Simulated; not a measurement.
The californium ion Cf2+, 96 electrons, occupied as [Rn] 5f8 7s2 (not the ground configuration). All-electron calculation, scalar-relativistic Kohn-Sham, PBE, spin-unpolarised, spherical densities, finite nucleus; Fermi nuclear charge, rms radius 5.84 fm (estimated from 0.836 A^(1/3) + 0.57 fm). Program: a radial shooting solver on a logarithmic mesh with Libxc functionals.

Radial electron density D(r) = 4 pi r^2 rho(r):

r (bohr),D(r) (e/bohr)
0.001537,50.93
0.0021,70.46
0.002869,93.45
0.00392,117.1
0.005355,136.4
0.007315,144.7
0.009994,139.2
0.01365,127.8
0.01865,130.4
0.02548,160.5
0.03481,193.6
0.04756,185.0
0.06497,156.3
0.08876,176.1
0.1213,185.5
0.1657,130.8
0.2263,132.6
0.3092,128.2
0.4224,64.96
0.5771,48.55
0.7884,37.44
1.077,20.94
1.471,11.38
2.01,4.376
2.746,1.563
3.752,0.5781
5.125,0.09714
7.002,0.004364

D(r) has 4 maxima, at r = 0.00749, 0.0386, 0.108, 0.263 bohr, and minima at 0.0156, 0.0682, 0.190 bohr, inside which lie 1.83, 10.76, 30.21 electrons.

Timing: the calculation behind this needed 0.25 s (wall time) on one thread (processor not recorded).
